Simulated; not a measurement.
PBE exchange is replaced step by step with exact exchange (0 % is PBE, 25 % PBE0; no dispersion term), basis def2-SVP. System: C₁₀HCo₃O₉ (relaxed from a model of Co3(CO)9(mu3-CH), whose bonding it doesn't keep). Total charge 0; singlet. Geometry: PBE-D4/def2-SVP.

Geometry of the singlet:

```xyz
23

C     0.375    0.958   -0.732
H     0.704    1.796   -1.372
Co   -0.978   -0.358   -0.974
C    -1.464    0.277   -2.547
O    -1.782    0.694   -3.578
C    -2.061   -1.770   -0.691
O    -2.764   -2.672   -0.529
C     0.469   -1.550   -1.525
O     0.703   -2.395   -2.301
Co    1.309   -0.559   -0.065
C     1.479    0.447    1.600
O     2.244    0.651    2.463
C     2.827   -0.108   -0.845
O     3.821    0.188   -1.356
C     1.671   -2.098    0.801
O     1.920   -3.082    1.351
Co   -0.329    0.923    1.035
C    -0.250    2.676    1.218
O    -0.197    3.826    1.338
C    -2.083    0.754    0.191
O    -3.189    1.117    0.317
C    -0.998    0.324    2.598
O    -1.427   -0.041    3.606
```

The restricted singlet is unstable towards broken spin symmetry in Hartree–Fock (as tested in another run); at PBE with 5 % exact exchange/def2-SVP, PBE with 10 % exact exchange/def2-SVP, PBE with 15 % exact exchange/def2-SVP, PBE0-D4/def2-SVP and others this wasn't settled.

```csv
exact exchange (%),HOMO (eV),LUMO (eV),gap (eV)
5,-6.31,-3.47,2.84
10,-6.52,-3.34,3.18
15,-6.73,-3.21,3.52
25,-7.14,-2.95,4.19
35,-7.56,-2.70,4.86
50,-8.20,-2.32,5.87
```

(1) Fit a straight line to the column «gap (eV)» against the share of exact exchange and predict its value at 0 %.

Answers

(1) With x = exact exchange (%) and y = gap (eV): mean x = 23.33, mean y = 4.077; Σ(x − x̄)(y − ȳ) = 96.42, Σ(x − x̄)² = 1433; slope b = 0.06729, intercept a = ȳ − b·x̄ = 2.507. The residuals of the fitted rows reach 0.00. At x = 0 the line gives 2.507 + (0.06729 × 0) = 2.51; the run gave 2.50, 0.01 less than the line.

Timing: 7 timed runs behind this (inputs of 23 atoms) took 5 to 7.5 s of wall time each (median 6 s), on one NVIDIA H100 GPU, with 2 threads of AMD EPYC 7R13. Among them: PBE-D4/def2-SVP single point, 5 s; PBE0-D4/def2-SVP single point, 7.5 s. Launch command: `dft run in.yaml --threads 2 --pin off --events-out ev --progress --plain --max-ram 32768MiB --backend cuda --devices 0, --max-vram 18GiB`. The times give a sense of scale, and aren't a controlled comparison. The hosts and some GPUs were shared, and the program was a development build.
